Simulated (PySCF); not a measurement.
## Circular dichroism: `CO[C@@H]1C[C@@H](C)[S@@]1=O`, C$_{5}$H$_{10}$O$_{2}$S

Molfile (atoms numbered from 1):
```
C5H10O2S
     RDKit          3D

 18 18  0  0  0  0  0  0  0  0999 V2000
    2.8856   -0.2170   -0.3945 C   0  0  0  0  0  0  0  0  0  0  0  0
    1.6226   -0.7891   -0.1256 O   0  0  0  0  0  0  0  0  0  0  0  0
    0.7735    0.0168    0.5992 C   0  0  2  0  0  0  0  0  0  0  0  0
   -0.5677   -0.6662    0.8460 C   0  0  0  0  0  0  0  0  0  0  0  0
   -1.3050   -0.0813   -0.3568 C   0  0  1  0  0  0  0  0  0  0  0  0
   -2.7460    0.3238   -0.1660 C   0  0  0  0  0  0  0  0  0  0  0  0
   -0.0887    1.3413   -0.4860 S   0  0  0  0  0  4  0  0  0  0  0  0
    0.4985    1.3646   -1.8243 O   0  0  0  0  0  0  0  0  0  0  0  0
    3.3935    0.0580    0.5378 H   0  0  0  0  0  0  0  0  0  0  0  0
    2.7915    0.6656   -1.0305 H   0  0  0  0  0  0  0  0  0  0  0  0
    3.4590   -0.9820   -0.9131 H   0  0  0  0  0  0  0  0  0  0  0  0
    1.2645    0.4654    1.4727 H   0  0  0  0  0  0  0  0  0  0  0  0
   -1.0091   -0.3310    1.7837 H   0  0  0  0  0  0  0  0  0  0  0  0
   -0.4912   -1.7531    0.8515 H   0  0  0  0  0  0  0  0  0  0  0  0
   -1.1617   -0.6857   -1.2519 H   0  0  0  0  0  0  0  0  0  0  0  0
   -2.8479    0.9735    0.7011 H   0  0  0  0  0  0  0  0  0  0  0  0
   -3.1081    0.8570   -1.0423 H   0  0  0  0  0  0  0  0  0  0  0  0
   -3.3719   -0.5544   -0.0143 H   0  0  0  0  0  0  0  0  0  0  0  0
  1  2  1  0
  2  3  1  0
  3  4  1  0
  4  5  1  0
  5  6  1  0
  7  5  1  6
  7  8  2  0
  7  3  1  0
  1  9  1  0
  1 10  1  0
  1 11  1  0
  3 12  1  1
  4 13  1  0
  4 14  1  0
  5 15  1  6
  6 16  1  0
  6 17  1  0
  6 18  1  0
M  END
```

The calculation used TDDFT CAM-B3LYP/def2-SVPD circular dichroism and optical rotation, one conformer, gas phase (PySCF 2.14.0). Geometry: GFN2-xTB.

The molecule is flexible and this is one conformer; a measurement averages over conformers.

(1) Assign R or S to each stereocentre.

(2) List the lowest 8 singlet excitations with oscillator and rotatory strengths.

Answers

(1) C3 S, C5 R, S7 S.

(2) Rotatory strengths R in 10⁻⁴⁰ esu² cm², velocity form and length form (origin at the centre of mass); f in length form.
```
state  E (eV)  λ (nm)      f  R (velocity)  R (length)                                    main
    1    5.16     240  0.031         -18.4       -21.9        HOMO→LUMO 0.82, HOMO→LUMO+4 0.11
    2    5.42     229  0.012         +42.7       +44.5      HOMO→LUMO+2 0.49, HOMO→LUMO+1 0.31
    3    6.11     203  0.005          -3.8        -2.8    HOMO−1→LUMO+2 0.33, HOMO−1→LUMO 0.26
    4    6.27     198  0.029         +13.8       +13.5      HOMO→LUMO+1 0.39, HOMO−1→LUMO 0.15
    5    6.41     193  0.063         -14.3       -15.8      HOMO−1→LUMO 0.37, HOMO→LUMO+2 0.24
    6    6.86     181  0.021         +38.6       +39.3      HOMO→LUMO+5 0.49, HOMO→LUMO+3 0.09
    7    6.94     179  0.015          +3.7        +4.5      HOMO→LUMO+3 0.65, HOMO→LUMO+5 0.08
    8    7.13     174  0.006         +16.5       +15.6  HOMO−1→LUMO+2 0.30, HOMO−1→LUMO+1 0.28
```

Among the states computed, the strongest CD band (largest |R|) is state 2. The largest dissymmetry factor in size, g = 4R/(D+G), with D and G the electric and magnetic dipole strengths, is +0.029 for state 8 (velocity form, f = 0.006), among bands with |R| over 0.5. The mirror image has the same energies and oscillator strengths and all R with the opposite sign.

The PySCF run behind this (18 atoms in its input) took 2.1 min of wall time on one thread of Intel Xeon Platinum 8259CL, with a peak memory of 1.1 GiB. The host was shared with other jobs.
